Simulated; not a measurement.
Reaction (ligand exchange at a Zr–N bond): `[CH3][Zr]([NH2])([F])[F]` + H–F → `[CH3][Zr]([F])([F])[F]` + NH₃

Computed with an electronic-structure code on PBE0-D4/def2-TZVP structures; ΔE is electronic, products minus reactants. CCSD(T)/CBS adds triple-zeta CCSD(T) − MP2 to the extrapolated MP2 energy (def2 sets, frozen cores). This one scheme is used for every species. Functionals use def2-TZVPP. B3LYP here is the variant with VWN-RPA as its local correlation; programs differ in this. HSE06 is defined as in plane-wave codes. Elements past krypton have def2 core potentials. For Zr outer-core shells are correlated without core-valence functions, which leaves a few kJ/mol of doubt a bond. One conformer a species, not always the lowest.

```csv
level,ΔE (kJ/mol),difference from CCSD(T)/CBS
PBE-D4,-117.4,-6.9
B2PLYP,-119.9,-9.4
PBE,-120.8,-10.3
r2SCAN,-124.1,-13.6
PBE0,-117.7,-7.2
B3LYP,-123.7,-13.2
r2SCANh,-122.1,-11.6
r2SCAN0,-119.5,-9.0
HSE06,-117.2,-6.7
LC-ωPBE,-126.7,-16.2
HF/def2-SVP,-127.8,-17.3
MP2/def2-SVP,-121.3,-10.8
CCSD(T)/def2-SVP,-121.8,-11.3
HF/def2-TZVPP,-125.9,-15.4
CCSD(T)/def2-TZVPP,-110.6,-0.1
CCSD/CBS(def2),-111.9,-1.4
CCSD(T)/CBS,-110.5,0
```

Largest T1 diagnostic among the species: 0.017.

From PBE to PBE0 (25 % exact exchange), in def2-TZVPP and without D4, ΔE moves by +3.1 kJ/mol. Leaving LDA and LC-ωPBE aside and taking each functional with its dispersion term where it has one, the values, not all of them listed here, spread over 14.6 kJ/mol, from B97M-V to PBE-QIDH. LDA lies +8.3 kJ/mol from PBE without D4.

CCSD(T)/CBS has its own doubt, a few kJ/mol and more with outer-core shells, so smaller differences from it don't rank the levels.

Wall-clock times of runs on species here (2 to 10 atoms): PBE0-D4/def2-TZVPP single point (4 runs), 0.15 to 3.2 s each; LC-wPBE/def2-TZVPP single point (3 runs), 0.75 to 3.1 s each; PBE0-D4/def2-TZVP relaxation (4 runs), 0.76 to 62 s each; CCSD(T)/def2-TZVPP single point (4 runs), 0.25 s to 6 min each. They ran on 2 to 4 threads of AMD EPYC 7R13 or Arm Neoverse V1 (where recorded). Some hosts were shared, so the times are rough. The program was a development build.
